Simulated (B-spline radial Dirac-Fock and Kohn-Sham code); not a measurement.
Fr⁶⁷⁺: scattering cross sections and density moments

System: the Fr⁶⁷⁺ ion, configuration 1s2 2s2 2p6 3s2 3p6 3d2.

Level of theory: Dirac-Fock orbitals of the configuration average with a finite nucleus; a radial finite-basis atomic code.

* Sum of ⟨r⟩: 1.974 bohr
* Sum of ⟨r²⟩: 0.2891 bohr²
* Sum of ⟨1/r⟩: 517.21 per bohr
* Langevin diamagnetic susceptibility: -0.229 × 10⁻⁶ cm³/mol
* Lamb shielding (α²/3)Σ⟨1/r⟩: 9181 ppm

Coherent scattering is the Thomson cross section weighted by f₀², without anomalous dispersion; incoherent scattering is Klein-Nishina weighted by S. The Lamb formula is the non-relativistic shielding expression. Electron correlation is left out. A dash stands where the photon energy is too low for the impulse approximation behind that column.

```
hν (keV)  coherent (b)  incoherent (b)  incoherent per electron (b)
       2         265.4               –                            –
  8.0478         254.6               –                            –
      10         248.7               –                            –
 17.4793         218.8               –                            –
      30         161.5               –                            –
     200         13.82           6.301                        0.315
     500         2.813           5.291                        0.265
    1000        0.7627           4.069                        0.203
```

Incoherent scattering overtakes coherent scattering between 200 and 500 keV.

Values without a named source are computed, but for edge energies of neutral atoms, which are taken from tables.
